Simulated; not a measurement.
Species: Es96+. Configuration: [He] 2s1 (the NIST ground configuration).

Method: scalar-relativistic Kohn-Sham, LB94 model potential, spin-polarised, spherical densities, finite nucleus; open shells are filled with parallel spins first (spin-orbit coupling, left out, can overturn this in heavy ions); Fermi nuclear charge, rms radius 5.85 fm (estimated from 0.836 A^(1/3) + 0.57 fm); computed with a radial shooting solver on a logarithmic mesh with Libxc functionals.

Energy parts (eV):
part                  energy
kinetic            498842.65
electron-nucleus  -854310.67
Hartree              6023.45
(The LB94 potential has no energy functional, so no total or exchange-correlation energy is given.)

Orbitals (lengths in bohr, moments of r in powers of bohr; <r^-3> diverges for s and p1/2):
| orbital | occ. | eigenvalue (eV) | <r^-3> |
|---|---|---|---|
| 1s up | 1 | -154203.9 | - |
| 1s down | 1 | -154179.3 | - |
| 2s up | 1 | -39573.54 | - |
| 2s down | 0 | -39584.41 | - |

The highest occupied level is 2s up at -39574 eV. The configuration is held as typed, so some empty levels lie below it. Summed over all electrons, <r^2> = 0.003317 bohr^2, which gives a Langevin (diamagnetic) susceptibility term of -0.00263 x 10^-6 cm^3/mol. The spin density at the nucleus is 915473 e/bohr^3 (1s 7313, 2s 908159). The density falls to 0.001 e/bohr^3 at r = 0.20 bohr. The electron density at the nucleus is 1.131e+07 e/bohr^3 (large components only). For comparison, the ionisation energy in NIST's Atomic Spectra Database is 39451 eV (theoretical). In exact Kohn-Sham theory the highest level is minus the ionisation energy, but local and semilocal functionals leave it too shallow, through self-interaction and a potential that decays too fast; potentials with the right tail come closer.

The run behind this needed 0.07 s (wall time) on one thread (processor not recorded).
